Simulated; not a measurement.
Reaction (ligand exchange at the Si–N bond): `F/C=N/[SiH](F)Cl` + `BCS` → `BCS[SiH](F)Cl` + `N=CF`

Computed with an electronic-structure code on PBE0-D4/def2-TZVP structures; ΔE is electronic, products minus reactants. CCSD(T)/CBS adds triple-zeta CCSD(T) − MP2 to the extrapolated MP2 energy (def2 sets, frozen cores). This one scheme is used for every species. DFT in def2-TZVPP. B3LYP here is the variant with VWN-RPA as its local correlation; programs differ in this. HSE06 is defined as in plane-wave codes. One conformer a species, not always the lowest. Close contacts that the SMILES don't draw, and that count in the energies: S···B 2.11 Å in `BCS[SiH](F)Cl`.

```csv
level,ΔE (kcal/mol),difference from CCSD(T)/CBS
PBE-D4,-11.4,-4.7
revPBE-D4,-11.5,-4.8
r2SCAN-D4,-8.1,-1.4
B97M-V,-6.4,0.3
PBE0-D4,-9.3,-2.6
B3LYP-D4,-4.6,2.1
r2SCANh-D4,-7.7,-1.0
HSE06-D4,-9.3,-2.6
BHLYP-D4,-2.0,4.7
CAM-B3LYP-D4,-2.4,4.3
ωB97X-V,-4.6,2.1
ωB97M-V,-6.2,0.5
B2PLYP,-3.7,3.0
PBE-QIDH,-7.5,-0.8
PBE,-9.7,-3.0
revPBE,-7.9,-1.2
BLYP,-2.4,4.3
r2SCAN,-7.7,-1.0
PBE0,-7.8,-1.1
B3LYP,-1.7,5.0
r2SCANh,-7.3,-0.6
HSE06,-7.8,-1.1
BHLYP,0.7,7.4
LC-ωPBE,-5.3,1.4
RPA@PBE/def2-TZVPP,-5.5,1.2
HF/def2-SVP,6.6,13.3
MP2/def2-SVP,-7.1,-0.4
CCSD/def2-SVP,-4.6,2.1
CCSD(T)/def2-SVP,-6.5,0.2
HF/def2-TZVPP,7.7,14.4
MP2/def2-TZVPP,-8.0,-1.3
SCS-MP2/def2-TZVPP,-4.8,1.9
CCSD/def2-TZVPP,-3.7,3.0
CCSD(T)/def2-TZVPP,-6.2,0.5
HF/def2-QZVPP,8.0,14.7
MP2/def2-QZVPP,-8.2,-1.5
SCS-MP2/def2-QZVPP,-4.9,1.8
HF/CBS(def2),8.1,14.8
MP2/CBS(def2),-8.6,-1.9
CCSD/CBS(def2),-4.2,2.5
CCSD(T)/CBS,-6.7,0
```

Largest T1 diagnostic among the species: 0.013.

The D4 term adds −2.9 kcal/mol with B3LYP and −1.5 kcal/mol with PBE0; it sums over pairs of atoms, weighted by their polarisabilities, and B3LYP, whose exchange is more repulsive, gets the larger term. From r2SCAN to r2SCAN0 (25 % exact exchange), in def2-TZVPP and without D4, ΔE moves by +1.1 kcal/mol. In def2-TZVPP, CCSD(T) changes the Hartree–Fock value by −13.9 kcal/mol (the triples alone add −2.6 kcal/mol) and MP2 changes it by −15.8 kcal/mol.

CCSD(T)/CBS has its own doubt, a few kJ/mol and more with outer-core shells, so smaller differences from it don't rank the levels.

Wall-clock times of runs on species here (5 to 11 atoms): revPBE-D4/def2-TZVPP single point (4 runs), 0.65 to 3.4 s each on 2 to 4 threads; PBE0-D4/def2-TZVPP single point (4 runs), 0.75 to 6 s each on 2 to 4 threads; B3LYP-D4/def2-TZVPP single point (4 runs), 0.95 to 9 s each on 2 to 4 threads; wB97X-V/def2-TZVPP single point (4 runs), 2.4 to 13 s each on 2 to 4 threads; PBE0-D4/def2-TZVP relaxation (4 runs), 7 to 80 s each on 2 to 4 threads; CCSD(T)/def2-QZVPP single point, 5.7 min on 2 threads. They ran on Arm Neoverse V1 or Arm Neoverse V2. The hosts were shared with other jobs. The program was a development build.
